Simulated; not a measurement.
Harmonic frequencies (cm⁻¹) at PBE0-D4/def2-TZVP from the program: 84, 143, 164, 198, 262, 389, 420, 607, 634, 697, 758, 809, 886, 910, 934, 961, 1277, 1385, 1442, 1448, 1757, 2200, 2846, 3051, 3134, 3144, 3827.

Each molecule was computed in one conformer, which needn't be the lowest.

Which molecule is it?
A. `C[SiH2]C(=O)O`
B. `[CH3][AlH][BH]N`
C. `C#C[O][GeH2][SiH3]`
D. `C[SiH](O)C=O`

D.

Wall-clock times of runs on species here: PBE0-D4/def2-TZVP vibrational analysis (4 runs), 1.8 to 4.4 min each. They ran on 2 to 4 threads of various Arm Neoverse processors (where recorded). Some shared hosts; development build.
